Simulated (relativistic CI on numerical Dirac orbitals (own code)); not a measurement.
**One change at a time: Ts100+**

Base calculation: Dirac-Coulomb-Breit CI, orbitals from a KLI potential per configuration, model QED (radiative potential, 1s self-energy scaled to tabulated hydrogen-like ionisation energies up to Z = 110 and extrapolated), unscaled Slater integrals.

Configurations in the expansion (outside the closed core [Ne]): 3s²3p⁵, 3s²3p⁴3d, 3s3p⁶, 3s3p⁵3d, 3s3p⁴3d², 3p⁶3d, 3s²3p⁴4s, 3s²3p³3d4p, 3s²3p⁴4p, 3s3p⁴3d4s, 3s²3p⁴4d, 3s²3p⁴4f, 3p⁶4s, 3s3p⁵4s, 3p⁶4p, 3s3p⁵4p, 3s²3p⁴5s, 3s²3p³4s4p, 3s3p⁵4d, 3s²3p⁴5p, 3p⁵3d4p, 3s3p⁵4f, 3s²3p⁴5d, 3s²3p⁴5f, 3s²3p⁴5g, 3s3p⁴4s², 3s²3p⁴6s, 3s²3p⁴6p, 3s²3p³3d², 3s²3p²3d³, 3s3p³3d³, 3s²3p²3d²4s, 3s²3p²3d²4p, 3s²3p²3d²4d, 3p⁵3d², 3p⁴3d³, 3p⁴3d²4s, 3p⁴3d²4p, 3p⁴3d²4d, 3s²3p³3d4s, 3s3p³3d²4s, 3s²3p²3d4s², 3s²3p²3d4s4p, 3s²3p²3d4s4d, 3s²3p³4s², 3s3p³3d4s², 3s²3p²4s²4p, 3s²3p²4s²4d, 3p⁵3d4s, 3p⁴3d4s², 3p⁴3d4s4p, 3p⁴3d4s4d, 3s²3p³4p², 3s²3p²3d4p², 3s3p³3d4p², 3s²3p²4s4p², 3s²3p²4p³, 3s²3p²4p²4d. Double excitations out of closed p, d and f shells are left out; levels of such configurations are missing from the list, as are those of other unlisted configurations, and high levels can miss mixing partners. These lack a partner that the ground configuration has and come out too high: 3s²3p⁴4f, 3s3p⁵4p, 3s²3p⁴5s, 3s3p⁵4d, 3s²3p⁴5p.

Variants: (1) valence Slater integrals scaled by 0.9; (2) configuration mixing switched off; (3) Breit term removed. Shifts of the energy above 3s²3p⁵ ²P°3/2, in eV, for the lowest level and the first level of each name with at least 55 % of one term (blank where a level changes its place among those of its configuration and J or its character, or is not in the variant):

| Level | Base | Δ(1) | Δ(2) | Δ(3) |
| --- | --- | --- | --- | --- |
| 3s²3p⁵ ²P°3/2 | 0.00 | 0.00 | 0.00 | 0.00 |
| 3s²3p⁴3d ⁴F9/2 | 1083.16 | +1.37 | -3.70 | +18.56 |
| 3s²3p⁴3d ²P1/2 | 1103.88 | -0.16 | -2.15 | +14.40 |
| 3s²3p⁴3d ²D5/2 | 1138.35 | -3.54 | -2.93 | +13.12 |

At this charge energies of transitions that change n are usually good to better than 1 %, and those within a shell (Δn = 0) to a few per cent.

Ionisation energy from the two ground configurations alone: base 17382.8 eV; Breit term removed 17411.9 eV.

LS names give the leading component of a level, which can be under half, so a name can repeat, a term be missing and a line seem to break the LS rules.

Run times: 4 timed runs behind this took 11 to 15 s of wall time each, on one thread of Arm Neoverse V1. The hosts were shared, so the times are rough.
